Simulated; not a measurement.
Reaction: CsBr (SMILES [Br][Cs]) → CsBr+ (parent SMILES [Br][Cs], doublet) + e-
Each species at its own B3LYP-D3(BJ)/def2-TZVP minimum.

Wanted: adiabatic ionisation energy (electronic), in eV. Radicals and triplets start from unrestricted determinants; spin-orbit coupling is neglected. Correlated methods leave the cores frozen (noble-gas shells, and filled d and f shells in the p block). Past Kr the def2 sets carry scalar-relativistic core potentials. CBS(X,Y): correlation extrapolated as X^-3, Hartree-Fock from the larger set. A bracket is a step between two methods taken in the basis named. Spin-orbit terms, left out, reach several kcal/mol for Br and I, and more for heavier atoms. The spin of BrCs+ (parent SMILES [Br][Cs], doublet) was assumed, and the state is the lowest solution found for it.

CCSD(T)/CBS(def2-TZVPP,def2-QZVPP) + [CCSDT(Q) - CCSD(T)]/def2-QZVPP + [CCSDTQ - CCSDT(Q)]/def2-SVP gives 7.65 eV.

Question: What does PBE/def2-TZVPD give here, and how do the other levels compare?

Answer: PBE gives 7.85 eV, 0.20 eV above it. Differences of the others: r2SCAN/def2-TZVPD 0.19; B3LYP/def2-TZVPD 0.17; PBE0/def2-TZVPD 0.15; wB97M-V/def2-TZVPD 0.07; B2PLYP/def2-TZVPD -0.02; CCSD(T)/CBS(def2-TZVPP,def2-QZVPP) 0.01 eV.
